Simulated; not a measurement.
Computed with an electronic-structure code on PBE0-D4/def2-TZVP structures; ΔE is electronic, products minus reactants. CBS: MP2 limit from def2 TZ/QZ plus the TZ coupled-cluster correction, frozen cores. This one scheme is used for every species. DFT in def2-TZVPP. B3LYP here is the variant with VWN-RPA as its local correlation; programs differ in this. For Ga outer-core shells are correlated without core-valence functions, which leaves a few kJ/mol of doubt a bond. Scalar relativity is left out up to krypton. One conformer a species, not always the lowest.

Reaction (formal exchange of groups at a Ga–O bond): `C[O][Ga]([NH2])[F]` + `NC1(F)BN1` → `[NH2][Ga]([F])[C]1(F)BN1` + `CON`

(1) Is it downhill or uphill in electronic energy at CCSD(T)/CBS, and by how much? (Best estimate.)

(2) What do these levels give: ωB97M-V, B2PLYP, PBE, r2SCAN, PBE0, B3LYP, HF/def2-TZVPP, SCS-MP2/def2-TZVPP, CCSD/def2-TZVPP, HF/def2-QZVPP, HF/CBS(def2), CCSD/CBS(def2)? (Best estimate.)

Largest T1 diagnostic among the species: 0.014.

Answers

(1) The calculation gave: Uphill: ΔE = +239.0 kJ/mol.

(2) The program gave: ωB97M-V 235.6, B2PLYP 241.0, PBE 220.8, r2SCAN 237.0, PBE0 234.0, B3LYP 231.3, HF/def2-TZVPP 262.3, SCS-MP2/def2-TZVPP 248.9, CCSD/def2-TZVPP 245.4, HF/def2-QZVPP 263.6, HF/CBS(def2) 263.8, CCSD/CBS(def2) 242.4 kJ/mol.

From PBE to PBE0 (25 % exact exchange), in def2-TZVPP and without D4, ΔE moves by +13.2 kJ/mol. In def2-TZVPP, CCSD(T) changes the Hartree–Fock value by −20.2 kJ/mol (the triples alone add −3.3 kJ/mol) and MP2 changes it by −8.5 kJ/mol.

Wall-clock times of runs on species here (8 to 11 atoms): PBE0-D4/def2-TZVPP single point (4 runs), 1.9 to 6 s each on 2 threads, plus one NVIDIA H100 GPU for one of the runs; PBE0-D4/def2-TZVP vibrational analysis (3 runs), 54 s to 2.3 min each on 2 threads, plus one NVIDIA H100 GPU for one of the runs. They ran on AMD EPYC 7R13 or Arm Neoverse V1. The hosts and some GPUs were shared with other jobs. The program was a development build.
